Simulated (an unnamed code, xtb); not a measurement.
One start, two levels: CH6Si3, drawn as C/[SiH]=[SiH]\[SiH].

```xyz
10

Si    -1.2563     0.7918    -0.9198
Si    -0.8160    -0.5353     0.5470
C      0.9601    -1.0187     0.8540
Si     0.3893     1.6628    -2.1527
H     -2.6520     1.1836    -1.1657
H     -1.8906    -1.1126     1.3674
H      1.0063    -1.7466     1.6897
H      1.5479    -0.1151     1.1158
H      1.3804    -1.4797    -0.0633
H      1.3309     2.3699    -1.2724
```
Charge 0, spin multiplicity 1.

With GFN2-xTB in xtb the first stationary point (minimum) lies 29.1 kcal/mol below the start; the intended bonds are there; point group Cs.

### Question
What does PBE0/def2-TZVP, restricted in the unnamed code give from the same start?

### Answer
A different structure: the first stationary point (minimum) lies 34.5 kcal/mol below the start; it rearranges (formed Si2–H10); point group C1.
Bond lengths (Å): Si1–Si2 2.229, Si1–Si4 2.195, Si1–H5 1.479, Si2–C3 1.871, Si2–H6 1.489, Si2–H10 1.641, C3–H7 1.094, C3–H8 1.091, C3–H9 1.093, Si4–H10 1.731; angles (°): Si2–Si1–Si4 77.1, Si2–Si1–H5 133.3, Si4–Si1–H5 141.1, Si1–Si2–C3 127.6, Si1–Si2–H6 119.9, Si1–Si2–H10 85.6, C3–Si2–H6 109.3, C3–Si2–H10 107.3, H6–Si2–H10 95.4, Si2–C3–H7 109.3, Si2–C3–H8 111.0, Si2–C3–H9 110.8, H7–C3–H8 108.4, H7–C3–H9 108.0 (the first ones only). PBE0: Another start of this set ends 6.79 kcal/mol lower at this level (C1[Si][SiH2][SiH2]1; C1). Bonds are judged by distance (1.2 times the sum of covalent radii, 1.32 for bridging hydrogen, 1.5 where pieces are held stiffly; atoms across a flat four-ring of two O, N, S or halogen bridges, and doubly bridged s-block atoms, are not joined).
